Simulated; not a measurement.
Ideal-gas functions of `F[SiH]([SiH3])S` at 500 K and 1 bar, from a frequency run at PBE0-D4/def2-TZVP.

Molar mass 112.28 g/mol, point group C1 (symmetry number 1), electronic degeneracy 1, moments of inertia 123.821, 236.702, 328.431 u Å². Harmonic wavenumbers (cm⁻¹, unscaled): 96, 113, 178, 229, 250, 403, 499, 504, 544, 675, 802, 837, 878, 892, 933, 936, 2216, 2228, 2235, 2238, 2706.

Use S(trans) = R[1.5 ln M + 2.5 ln T − 1.1517]; rotational temperatures θ = 24.2544 K / I; S(rot) = R[ln(√π/σ · √(T³/θAθBθC)) + 1.5]; for each mode x = 1.438777 ν̃/T, S = R[x/(eˣ − 1) − ln(1 − e⁻ˣ)] and H = RT x/(eˣ − 1); 1 cm⁻¹ = 0.0119627 kJ/mol; R = 8.31446 J/(mol·K).

Q: By hand: the entropy, in J/(mol·K).

A: Translation 178.5. Rotation: θ = 0.1959, 0.1025, 0.0738 K, giving 121.8. Vibration, mode by mode: 19.04, 17.69, 13.97, 11.93, 11.23, 7.53, 5.99, 5.92, 5.39, 3.99, 2.99, 2.76, 2.52, 2.44, 2.22, 2.21, 0.10, 0.10, 0.10, 0.10, 0.03, in all 118.2. Electronic 0.0. Sum 418.5 J/(mol·K).

Q: By hand: H − E and G − E in kJ/mol, counted from the electronic energy.

A: Zero-point energy ½ × 20392 × 0.0119627 = 122.0; thermal vibration 30.7; translation, rotation and pV give 4 RT = 16.6. H − E = 169.3 kJ/mol, and G − E = 169.3 − 500 × 418.5/1000 = -39.9 kJ/mol.

Vibration gives 28 % of the entropy, 36.7 J/(mol·K) of it from the modes under 150 cm⁻¹: soft modes count most, and the harmonic formula is weakest for them. The sum counts one conformer and one mirror image; others add a mixing term.

Wall-clock times of runs on this molecule (9 atoms): PBE0-D4/def2-TZVP relaxation, 28 s; PBE0-D4/def2-TZVP vibrational analysis, 2.1 min. They ran on 2 threads of Intel Xeon at 2.8 GHz. The hosts were shared with other jobs. The program was a development build.
